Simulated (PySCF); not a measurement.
An unknown is described by computed data only.

Elements present: C, F, Ge and H. Monoisotopic mass: 137.9900 u.

| Quantity | Value |
| --- | --- |
| UV, first state | lowest singlet excitation: 7.76 eV (160 nm, f = 0.192 summed over 2 states within 0.01 eV) [TDDFT PBE0/def2-SVPD] |
| Triplet | lowest triplet excitation (Tamm–Dancoff): 7.54 eV [TDA PBE0/def2-SVPD] |
| UV, strongest line | among the 15 lowest singlet transitions: S12/S13 at 9.89 eV (125 nm, f = 0.512 summed over these states) [TDDFT PBE0/def2-SVPD] |
| Couplings | largest of the computed one-bond spin–spin couplings (means over like bonds): 13C–1H +123.6 (×9) Hz [PBE/pcJ-1 (pcSseg-1 on Ge), spin–dipole term left out] |
| 1H NMR | chemical shifts (computed TMS as zero) by class: 0.40 (9 H) ppm [GIAO B3LYP/pcSseg-1 (pcSseg-2 on Ge)] |
| XPS | C1s 290.3 (×3), F1s 690.5 eV [ΔSCF SCAN, pcX-2 on the ionised atom, pcseg-1 elsewhere, spin-free X2C] |
| Polarisability | 66.7 au [PBE0/def2-SVPD] |
| Rotational structure | rotational constants A, B, C: 3.082, 3.075, 2.863 GHz [PBE0-D3(BJ)/def2-SVP] |
| 13C NMR | chemical shifts (computed TMS as zero) by class: 1.6 (3 C) ppm [GIAO B3LYP/pcSseg-1 (pcSseg-2 on Ge)] |

Electronic properties: PySCF, gas phase, density fitting. Levels stand in brackets. Isolated species at its PBE0-D3(BJ)/def2-SVP geometry, gas phase. Relativistic effects, spin–orbit coupling among them, are left out (core-ionisation runs apart) although an element past zinc is present. NMR values are class means; diastereotopic atoms form classes of their own.

Task: Which formula fits the mass and the elements?

Result: C3H9FGe (calculated 137.9900). No other formula that holds each of these elements comes within 0.0003 u with a fitting electron parity and a possible valence count.

Task: Give a SMILES that accounts for the data.

Result: 3 carbons fall into 1 class: carbon bonded to Ge and 3 H (1.6 ppm, 3 C). All hydrogens form one class (0.40 ppm): hydrogen on carbon. The couplings run between: +123.6 Hz, carbon bonded to Ge and 3 H and its hydrogen (with 8 like pairs). The core levels belong to: C1s 290.3 eV, carbon bonded to Ge and 3 H; F1s 690.5 eV, fluorine bonded to Ge. No core level of Ge was computed. By its constants the optimised geometry is a nearly oblate symmetric top. Structure: GeFMe3 (`[CH3][Ge]([CH3])([CH3])[F]`). The assignments are read from this structure; whether some other isomer fits the data as well wasn't checked. NMR values of atoms bound to Ge lack the spin–orbit term that these neighbours bring.

Run times: 5 timed runs behind this (inputs of 14 atoms) needed 8.5 to 32 s of wall time each (median 21 s), on one thread of AMD EPYC 9R45. Of these: B3LYP/pcSseg-1 Ge:pcSseg-2 NMR shielding, 11 s; PBE/pcJ-1 Ge:pcSseg-1 indirect spin-spin coupling, 21 s; TDDFT PBE0/def2-SVPD, 25 s; PBE0-D3(BJ)/def2-SVP geometry optimisation, 32 s. The times give a sense of scale, and aren't a controlled comparison. The hosts were shared with other jobs.
